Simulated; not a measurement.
Values are calculated unless marked as measured or tabulated.
All-electron atom: Po20+ in [Kr] 4d10 4f14 5s2 5p2. Level of theory: Dirac Kohn-Sham, PBE, spin-unpolarised, spherical densities, point nucleus; open shells are shared between the two j in proportion to 2j + 1 (a radial shooting solver on a logarithmic mesh with Libxc functionals).

Unscreened Slater integrals over Kohn-Sham orbitals (eV). Large and small components are both included.

| integral | value |
|---|---|
| F0(5p3/2,5p3/2) | 29.430 |
| F2(5p3/2,5p3/2) | 15.948 |
| F0(5p3/2,5p1/2) | 30.392 |
| G2(5p3/2,5p1/2) | 15.929 |
| F0(5p3/2,5s1/2) | 30.840 |
| G1(5p3/2,5s1/2) | 20.349 |
| F0(5p3/2,4f7/2) | 35.884 |
| F2(5p3/2,4f7/2) | 11.789 |
| G2(5p3/2,4f7/2) | 3.8383 |
| G4(5p3/2,4f7/2) | 3.5184 |
| F0(5p1/2,5p1/2) | 31.520 |
| F0(5p1/2,5s1/2) | 32.041 |
| G1(5p1/2,5s1/2) | 22.243 |
| F0(5p1/2,4f7/2) | 37.944 |
| G4(5p1/2,4f7/2) | 4.2662 |
| F0(5s1/2,5s1/2) | 32.600 |
| F0(5s1/2,4f7/2) | 38.942 |
| G3(5s1/2,4f7/2) | 4.9325 |
| F0(4f7/2,4f7/2) | 59.283 |
| F2(4f7/2,4f7/2) | 30.337 |
| F4(4f7/2,4f7/2) | 19.527 |
| F6(4f7/2,4f7/2) | 14.199 |

Run time: the run behind this needed 0.21 s on one thread (processor not recorded).
